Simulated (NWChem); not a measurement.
|  | SMILES | formula | geometry optimised at |
|---|---|---|---|
| A | ClB(Cl)I | BICl2 | PBE0/def2-SVP |
| B | OBO | H3BO2 | PBE0/def2-SVP |
| C | [MoH5][O]C | CH8MoO | PBE-D3(BJ)/def2-SVP |
| D | BNC | CH6BN | PBE0/def2-SVP |

Problem. Rank by lowest singlet excitation energy, lowest first, as NWChem gives it at B3LYP/def2-SVP, full TDDFT; def2 core potentials past Kr. Flexible species stand in one conformer each, which need not be the lowest.

Solution. C (3.58 eV), A (4.48 eV), D (7.33 eV), B (8.78 eV)
